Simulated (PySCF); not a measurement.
CH₃N₂S, charge -1, singlet, at a GFN2-xTB geometry (a state made from the parent by changing its charge) (in this run its highest filled SCF level lies above zero, so its values depend strongly on the basis, on diffuse functions most of all); PBE0/def2-SVP (PySCF).

Input for PySCF:
```python
from pyscf import gto, scf, dft

mol = gto.Mole()
mol.atom = '''
    N     0.915938   -1.019820    0.875648
    C     0.032541   -0.309815    0.269274
    N    -1.306982   -0.640045    0.523383
    S     0.251260    1.008740   -0.793753
    H     1.858249   -0.677639    0.693336
    H    -1.419862   -1.594273    0.841092
    H    -1.916481   -0.389977   -0.243255
'''
mol.basis = 'def2-svp'
mol.charge = -1
mol.spin = 0
mol.verbose = 4
mol.build()

mf = dft.RKS(mol)
mf.xc = 'pbe0'
mf.init_guess = 'sap'
mf.kernel()
mf.analyze()
```

Question: Write the output that PySCF gives for this input, abridged.

Answer: 
```
PySCF version 2.14.0

[INPUT] verbose = 4
[INPUT] num. atoms = 7
[INPUT] num. electrons = 40
[INPUT] charge = -1
[INPUT] spin (= nelec alpha-beta = 2S) = 0
[INPUT] symmetry False subgroup None
[INPUT] Mole.unit = angstrom
[INPUT] Symbol           X                Y                Z      unit          X                Y                Z       unit  Magmom
[INPUT]  1 N      0.915938000000  -1.019820000000   0.875648000000 AA    1.730871967082  -1.927180496354   1.654734901523 Bohr   0.0
[INPUT]  2 C      0.032541000000  -0.309815000000   0.269274000000 AA    0.061493577819  -0.585465499282   0.508854112466 Bohr   0.0
[INPUT]  3 N     -1.306982000000  -0.640045000000   0.523383000000 AA   -2.469838029736  -1.209509757397   0.989050528253 Bohr   0.0
[INPUT]  4 S      0.251260000000   1.008740000000  -0.793753000000 AA    0.474812586058   1.906242330894  -1.499975780552 Bohr   0.0
[INPUT]  5 H      1.858249000000  -0.677639000000   0.693336000000 AA    3.511581681247  -1.280552121324   1.310215152301 Bohr   0.0
[INPUT]  6 H     -1.419862000000  -1.594273000000   0.841092000000 AA   -2.683150314677  -3.012739337789   1.589433525563 Bohr   0.0
[INPUT]  7 H     -1.916481000000  -0.389977000000  -0.243255000000 AA   -3.621624212933  -0.736949724880  -0.459685328431 Bohr   0.0

nuclear repulsion = 147.668836537248
number of shells = 35
number of NR pGTOs = 129
number of NR cGTOs = 75
basis = def2-svp
ecp = {}

******** <class 'pyscf.dft.rks.RKS'> ********
method = RKS
initial guess = sap
damping factor = 0
level_shift factor = 0
DIIS = <class 'pyscf.scf.diis.CDIIS'>
diis_start_cycle = 1
diis_space = 8
diis_damp = 0
SCF conv_tol = 1e-09
SCF conv_tol_grad = None
SCF max_cycles = 50
direct_scf = True
direct_scf_tol = 1e-13
XC library pyscf.dft.libxc version 7.1.2
    S. Lehtola, C. Steigemann, M. J. T. Oliveira, and M. A. L. Marques,  SoftwareX 7, 1–5 (2018)
XC functionals = pbe0
    C. Adamo and V. Barone,  J. Chem. Phys. 110, 6158 (1999)
    M. Ernzerhof and G. E. Scuseria,  J. Chem. Phys. 110, 5029 (1999)
radial grids:
    Treutler-Ahlrichs [JCP 102, 346 (1995); DOI:10.1063/1.469408] (M4) radial grids

becke partition: Becke, JCP 88, 2547 (1988); DOI:10.1063/1.454033
pruning grids: <function nwchem_prune>
grids dens level: 3
symmetrized grids: False
atomic radii adjust function: <function treutler_atomic_radii_adjust>
small_rho_cutoff = 0
Set gradient conv threshold to 3.16228e-05
Initial guess from superposition of atomic potentials (doi:10.1021/acs.jctc.8b01089)
This is the Gaussian fit version as described in doi:10.1063/5.0004046.
Found SAP basis sapgrasplarge

WARN: SAP basis coefficients must be equal or closeto total electronic charge: -39.0 !≃ 40
Check fails with value 1.0

  HOMO = -0.509013578437032  LUMO = -0.407878685119393  gap/eV = 2.75202
tot grids = 90232
init E= -543.319669382066
  HOMO = 0.512757864423157  LUMO = 0.526389970645531  gap/eV = 0.37095
cycle= 1 E= -525.10975518043  delta_E= 18.2  |g|= 7.14  |ddm|= 42.4
  HOMO = -1.62658181834704  LUMO = -1.28888656345218  gap/eV = 9.18916
cycle= 2 E= -518.185489320932  delta_E= 6.92  |g|= 7.94  |ddm|= 44.6
  HOMO = 0.0894851515253881  LUMO = 0.139507435715454  gap/eV = 1.36118
cycle= 3 E= -546.390897780736  delta_E= -28.2  |g|= 1.26  |ddm|= 11.1
  HOMO = 0.0897282893989781  LUMO = 0.201124788258423  gap/eV = 3.03125
cycle= 4 E= -546.237220287272  delta_E= 0.154  |g|= 1.69  |ddm|= 6.79
  HOMO = 0.03992954151308  LUMO = 0.279921085133677  gap/eV = 6.53050
cycle= 5 E= -546.947096583095  delta_E= -0.71  |g|= 0.687  |ddm|= 3.04
  HOMO = 0.0208527781306065  LUMO = 0.255517700380179  gap/eV = 6.38556
cycle= 6 E= -547.020158214942  delta_E= -0.0731  |g|= 0.508  |ddm|= 0.867
  HOMO = -0.00608511090533204  LUMO = 0.248263050783902  gap/eV = 6.92117
cycle= 7 E= -547.08386155916  delta_E= -0.0637  |g|= 0.164  |ddm|= 0.543
  HOMO = 0.0110110441447268  LUMO = 0.245059605962112  gap/eV = 6.36879
cycle= 8 E= -547.090763919987  delta_E= -0.0069  |g|= 0.081  |ddm|= 0.225
  HOMO = 0.0121664379887423  LUMO = 0.2429178985039  gap/eV = 6.27907
cycle= 9 E= -547.092625755884  delta_E= -0.00186  |g|= 0.0147  |ddm|= 0.138
  HOMO = 0.0102509531299724  LUMO = 0.242049239114947  gap/eV = 6.30755
cycle= 10 E= -547.092678131456  delta_E= -5.24e-05  |g|= 0.00305  |ddm|= 0.0217
  HOMO = 0.0108165705763503  LUMO = 0.242007256025498  gap/eV = 6.29102
cycle= 11 E= -547.092680726128  delta_E= -2.59e-06  |g|= 0.00078  |ddm|= 0.00513
  HOMO = 0.0106823596900596  LUMO = 0.242052848172041  gap/eV = 6.29591
cycle= 12 E= -547.092680904562  delta_E= -1.78e-07  |g|= 0.000135  |ddm|= 0.00139
  HOMO = 0.01069120317766  LUMO = 0.242052772164806  gap/eV = 6.29567
cycle= 13 E= -547.09268090923  delta_E= -4.67e-09  |g|= 4.41e-05  |ddm|= 0.000195
  HOMO = 0.0106849945562884  LUMO = 0.24205463592805  gap/eV = 6.29589
cycle= 14 E= -547.092680909856  delta_E= -6.26e-10  |g|= 3.87e-06  |ddm|= 0.000121
  HOMO = 0.0106853936761699  LUMO = 0.242054539501285  gap/eV = 6.29588
Extra cycle  E= -547.092680909853  delta_E= 3.18e-12  |g|= 4.04e-06  |ddm|= 1.09e-05
converged SCF energy = -547.092680909853
**** SCF Summaries ****
Total Energy =                        -547.092680909852902
Nuclear Repulsion Energy =             147.668836537248040
One-electron Energy =                -1054.690077773648454
Two-electron Energy =                  359.928560326547540
Two-electron Coulomb Energy =          405.965307190409760
DFT Exchange-Correlation Energy =      -46.036746863862234
HOMO-LUMO gap [eV] =                     6.295875140164888
**** MO energy ****
MO #1   energy= -88.7032184085641  occ= 2
MO #2   energy= -14.1960390613885  occ= 2
MO #3   energy= -14.1274173478536  occ= 2
MO #4   energy= -10.0933771662633  occ= 2
MO #5   energy= -7.70521529850514  occ= 2
MO #6   energy= -5.64829031956038  occ= 2
MO #7   energy= -5.64138783628037  occ= 2
MO #8   energy= -5.63989087027903  occ= 2
MO #9   energy= -0.748997245762192 occ= 2
MO #10  energy= -0.645012611543606 occ= 2
MO #11  energy= -0.486944346934941 occ= 2
MO #12  energy= -0.374256241505611 occ= 2
MO #13  energy= -0.322447849966187 occ= 2
MO #14  energy= -0.248624582184932 occ= 2
MO #15  energy= -0.184315938407043 occ= 2
MO #16  energy= -0.176960290745027 occ= 2
MO #17  energy= -0.0625911885222661 occ= 2
MO #18  energy= -0.0541342773893447 occ= 2
MO #19  energy= 0.00626247212826314 occ= 2
MO #20  energy= 0.0106853936761699 occ= 2
MO #21  energy= 0.242054539501285  occ= 0
MO #22  energy= 0.269857626950358  occ= 0
MO #23  energy= 0.288706891208401  occ= 0
MO #24  energy= 0.313141664152203  occ= 0
MO #25  energy= 0.387600213443041  occ= 0
MO #26  energy= 0.505717568701521  occ= 0
MO #27  energy= 0.518581495250599  occ= 0
MO #28  energy= 0.610189242094585  occ= 0
 ** Mulliken pop on meta-lowdin orthogonal AOs  **
 ** Mulliken pop  **
 ** Mulliken atomic charges  **
charge of    0N =     -0.58831
charge of    1C =      0.15658
charge of    2N =     -0.43891
charge of    3S =     -0.65750
charge of    4H =      0.16207
charge of    5H =      0.17493
charge of    6H =      0.19113

WARN: System has nonzero charge -1; the dipole moment is origin-dependent.
Location of origin: [0. 0. 0.]

Dipole moment(X, Y, Z, Debye): -1.87764, -1.67513,  0.00132
```
